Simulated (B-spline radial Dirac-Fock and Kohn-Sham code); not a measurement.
**Relativistic shifts of the levels of Hs⁸⁸⁺**

System: the Hs⁸⁸⁺ ion, configuration [Ar] 3d2 (predicted ground configuration).

Both columns are ΔSCF binding energies of the configuration average from a radial B-spline solver: non-relativistic Hartree-Fock with a point nucleus, and Dirac-Fock with a finite nucleus and the Coulomb interaction alone, averaged over the two j levels with weights 2j+1.

```
shell  Hartree-Fock (eV)  Dirac-Fock (eV)  shift (eV)  shift (%)
   1s           148909.9         182784.0   +33874.14     +22.75
   2s            33145.5          43144.2    +9998.69     +30.17
   2p            32495.5          36201.4    +3705.96     +11.40
   3s            13599.2          16633.0    +3033.85     +22.31
   3p            13308.9          14634.4    +1325.46      +9.96
   3d            12910.7          13114.0     +203.31      +1.57
```

Relativity binds 1s, 2s, 2p, 3s, 3p, 3d more strongly, among those listed most of all 2s in relative terms.

Values without a named source are computed, but for edge energies of neutral atoms, which are taken from tables.
